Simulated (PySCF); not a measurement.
# Computed properties of Ga(H)(F)2(AsH3) (AsF2GaH4), SMILES [AsH3].[F][GaH][F] (of its parts, which are bonded in the computed structure), neutral, multiplicity 1

Ga(H)(F)2(AsH3) (AsF₂GaH₄), SMILES [AsH3].[GaH]([F])[F] (of its parts, which are bonded in the computed structure), neutral, multiplicity 1. Geometry optimised at B3LYP-D3(BJ)/def2-SVP. The structure was generated by enumeration; whether it is a known compound was not checked. Other conformers were not sampled. All values are computed for the isolated molecule unless a solvent is named; none is compared with measurement here.

**Structure.** The optimised structure has Cs symmetry. All 18 harmonic modes at B3LYP-D3(BJ)/def2-SVP (PySCF) are real, so it is a minimum.

**Vibrations.** The strongest infrared lines (harmonic, unscaled, degenerate partners summed) lie at 526 cm⁻¹ (208 km/mol, H 93 %), 2027 cm⁻¹ (106 km/mol, H 99 %), 595 cm⁻¹ (86 km/mol, H 94 %). The softest mode is at 36 cm⁻¹ and the zero-point energy is 22.0 kcal/mol.

**Electronic structure.** B3LYP/def2-TZVP (PySCF) places the frontier levels at -8.63 and -0.81 eV, a gap of 7.82 eV, and gives a dipole moment of 4.64 D and a mean polarisability of 58.6 bohr³. PBE/def2-TZVP (PySCF) at the same geometry gives -7.45 and -1.40 eV, so its gap is 1.77 eV narrower. An orbital gap is neither the optical nor the fundamental gap.

**Excitations.** TDDFT-ωB97X/def2-SVPD (PySCF) has S1 at 7.33 eV (169 nm, f = 0.029, weak); the most intense of the 10 singlets computed lies at 7.70 eV (f = 0.60). T1 (TDA) is at 6.52 eV. TDDFT-PBE/def2-SVPD (PySCF) puts S1 at 6.24 eV. No vertical singlet excitation falls in the visible range (under 3.1 eV).

**NMR.** GIAO shifts at PBE0/pcSseg-1 (PySCF) (non-relativistic, atoms alike by connectivity averaged): ¹H from 4.0 to 5.3 ppm against TMS; ¹⁹F at -173.6 ppm against CFCl3.
